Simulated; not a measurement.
Input (RI-MP2/def2-TZVPPD):
A basis named .json is the Basis Set Exchange file of that set.

Input:
```yaml
crystal:
  periodic: [false, false, false]
  atoms:
    - {symbol: Rb, position_ang: [-0.00000000, -0.00000000, -0.67636361]}
    - {symbol: F, position_ang: [0.00000000, 0.00000000, 2.78060594]}
basis:
  gaussian:
    orbitals: def2-TZVPPD.json
    fitting: {mean_field: def2-universal-jkfit, correlation: def2-TZVPPD-RIFIT.json}
total_charge: 1
magnetization: {spin_polarized: true, initial_magnetization: 1}
correlation: {method: mp2, electrons: outside_noble_gas}
```

Output:

```
Functional definition: HF
integrals: 0.01 GiB planned
188 factors; integrals over basis functions are off by at most 1.6e0 eV
201 factors; integrals over basis functions are off by at most 5.5e-1 eV
mean field: 0.10 GiB planned
mean field evaluation 1: about -3317.4661 eV, gradient 7.0e1 eV
mean field evaluation 2: about -3028.1878 eV, gradient 1.0e2 eV
mean field evaluation 4: about -3316.4581 eV, gradient 7.1e1 eV
mean field evaluation 8: about -3349.0904 eV, gradient 7.0e-2 eV
mean field evaluation 16: about -3343.4367 eV, gradient 2.4e1 eV
mean field evaluation 32: about -3348.9025 eV, gradient 8.1e0 eV
mean field evaluation 64: about -3335.7640 eV, gradient 3.5e0 eV
mean field -3349.09038936 eV, -123.0768017139 hartree, gradient 2.2e-6 eV, S^2 0.754042; 8 other end points of the search recorded, 0 dependent functions left out
5 core orbitals not correlated, not the lowest: weight in the atoms' cores, before any rotation towards them, 0.994 or more for the frozen orbitals, at most 0.006 for the correlated occupied ones
reference -3349.09038936 eV, -123.0768017139 hartree; 4, 3 occupied and 71, 72 virtual orbitals, 201 factors
second order -5.41761049 eV of doubles, -0.00000000 eV of singles
Total energy: -3354.50799984 eV, -123.2758952271 hartree
```
